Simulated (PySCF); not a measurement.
Work out the structure from these simulated measurements.

Formula: C6H4ClF.

| Quantity | Value |
| --- | --- |
| 1H NMR | chemical shifts (computed TMS as zero) by class: 7.49 (1 H), 7.32 (1 H), 7.29 (1 H), 7.09 (1 H) ppm [GIAO B97-2/pcSseg-2] |
| 13C NMR | chemical shifts (computed TMS as zero) by class: 173.4 (1 C), 149.2 (1 C), 137.1 (1 C), 130.5 (1 C), 122.9 (1 C), 118.9 (1 C) ppm [GIAO B97-2/pcSseg-2] |
| NMR, other nuclei | isotropic shieldings of nuclei other than C and H, by class: 289 (1 F), 697 (1 Cl) ppm [GIAO B97-2/pcSseg-2] |
| Rotational structure | rotational constants A, B, C: 3.461, 1.186, 0.883 GHz [PBE0-D3(BJ)/def2-TZVP] |
| Dipole | 1.56 D [B97-2/pcSseg-2] |

The electronic properties come from PySCF, for the isolated species, density fitting. Levels stand in brackets. Geometry: PBE0-D3(BJ)/def2-TZVP; no solvent, vibrations or thermal averaging. NMR values are class means; diastereotopic atoms form classes of their own.

Question: Propose a structure and show how it fits.

Answer: Numbering: `[F:1][c:2]1[cH:3][cH:4][cH:5][c:6]([Cl:7])[cH:8]1`. Its formula, C6H4ClF, gives 4 degrees of unsaturation: 1 ring and 3 π bonds in the structure found (Kekulé form). 6 carbons fall into 6 classes; from least to most shielded: aromatic C–F carbon [C2] (173.4 ppm), aromatic C–Cl carbon [C6] (149.2 ppm), aromatic CH carbon [C4] (137.1 ppm), aromatic CH carbon [C5] (130.5 ppm), aromatic CH carbon [C8] (122.9 ppm), aromatic CH carbon [C3] (118.9 ppm). Hydrogen classes from least to most shielded: 1 H on an aromatic CH carbon, C4 (7.49 ppm), 1 H on an aromatic CH carbon, C5 (7.32 ppm), 1 H on an aromatic CH carbon, C8 (7.29 ppm), 1 H on an aromatic CH carbon, C3 (7.09 ppm). The other shieldings belong to: 289 ppm, aryl fluorine [F1]; 697 ppm, aryl chlorine [Cl7]. The optimised geometry has point group Cs and is an asymmetric top. Structure: `Fc1cccc(Cl)c1`. Computed isomers that give other values at the same levels: `Fc1ccc(Cl)cc1` (13C chemical shifts (computed TMS as zero) by class: 171.3 (1 C), 141.5 (1 C), 137.3 (2 C), 122.5 (2 C) ppm). The assignments are read from this structure; whether some other isomer fits the data as well wasn't checked.

Wall time of the runs with 12 atoms in the input: B97-2/pcSseg-2 NMR shielding (2 runs), 25 s to 1.7 min each; PBE0-D3(BJ)/def2-TZVP geometry optimisation, 15 min. They ran on 2 threads of Intel Xeon 6975P-C or Intel Xeon at 2.5 GHz. This isn't a like-for-like benchmark. The hosts were shared, so the times are rough.
